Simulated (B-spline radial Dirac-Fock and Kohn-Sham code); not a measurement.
**Relativistic shifts of the levels of No⁹⁷⁺**

System: nobelium as No⁹⁷⁺ in the configuration [He] 2s2 2p1.

Both columns are ΔSCF binding energies of the configuration average from an atomic code on a B-spline grid: non-relativistic Hartree-Fock with a point nucleus, and Dirac-Fock with a finite nucleus and the Coulomb interaction alone, averaged over the two j levels with weights 2j+1.

| shell | Hartree-Fock (eV) | Dirac-Fock (eV) | shift (eV) | shift (%) |
| --- | --- | --- | --- | --- |
| 1s | 138093.9 | 164633.1 | +26539.21 | +19.22 |
| 2s | 33478.2 | 41704.8 | +8226.64 | +24.57 |
| 2p | 33294.0 | 36672.8 | +3378.74 | +10.15 |

Relativity binds 1s, 2s, 2p more strongly, among those listed most of all 2s in relative terms.

Values without a named source are computed, but for edge energies of neutral atoms, which are taken from tables.
